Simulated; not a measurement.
Species: Cf XXI. Configuration: [Xe] 4f14 5d10 (the NIST ground configuration).

Calculated with a radial shooting solver on a logarithmic mesh with Libxc functionals: scalar-relativistic Kohn-Sham, PBEsol, spin-polarised, spherical densities, point nucleus.

Energy parts (hartree):
total: -32812.5975
kinetic: 39877.9280
electron-nucleus: -82984.7322
Hartree: 10799.6486
exchange-correlation: -505.4419

Orbitals (lengths in bohr, moments of r in powers of bohr; <r^-3> diverges for s and p1/2; r(90%) holds 90 % of the orbital's charge):
orbital  occ.  eigenvalue (hartree)  r(90%)      <r^2>  <r^-3>       <r^4>
1s          2             -5006.398  0.0231  0.0002170       -   1.379e-07
2s          2             -972.4168  0.0814   0.003217       -  0.00001829
2p          6             -790.1301  0.0809   0.002993   62510  0.00001795
3s          2             -262.3456   0.197    0.02064       -   0.0006436
3p          6             -212.5415   0.210    0.02278   15560   0.0008118
3d         10             -173.8378   0.198    0.01908    1622   0.0006323
4s          2             -80.82784   0.412    0.09369       -     0.01251
4p          6             -64.58132   0.452     0.1114    4253     0.01799
4d         10             -49.82929   0.477     0.1203   410.4     0.02201
4f         14             -34.76713   0.481     0.1139   94.64     0.02238
5s          2             -30.08681   0.811     0.3726       -      0.1911
5p          6             -24.71153   0.908     0.4645    1164      0.2988
5d         10             -19.40455    1.02     0.5769   102.4      0.4707

The highest occupied level is 5d at -528.02 eV. For comparison, the ionisation energy in NIST's Atomic Spectra Database is 536 eV (theoretical). In exact Kohn-Sham theory the highest level is minus the ionisation energy, but local and semilocal functionals leave it too shallow, through self-interaction and a potential that decays too fast; potentials with the right tail come closer. Summed over all electrons, <r^2> = 13.35 bohr^2, which gives a Langevin (diamagnetic) susceptibility term of -10.6 x 10^-6 cm^3/mol. The density falls to 0.001 e/bohr^3 at r = 1.73 bohr.

Beside tabulated values, note that scalar-relativistic runs lack spin-orbit coupling.

Timing: the calculation behind this took 0.4 s (wall time) on one thread (processor not recorded).
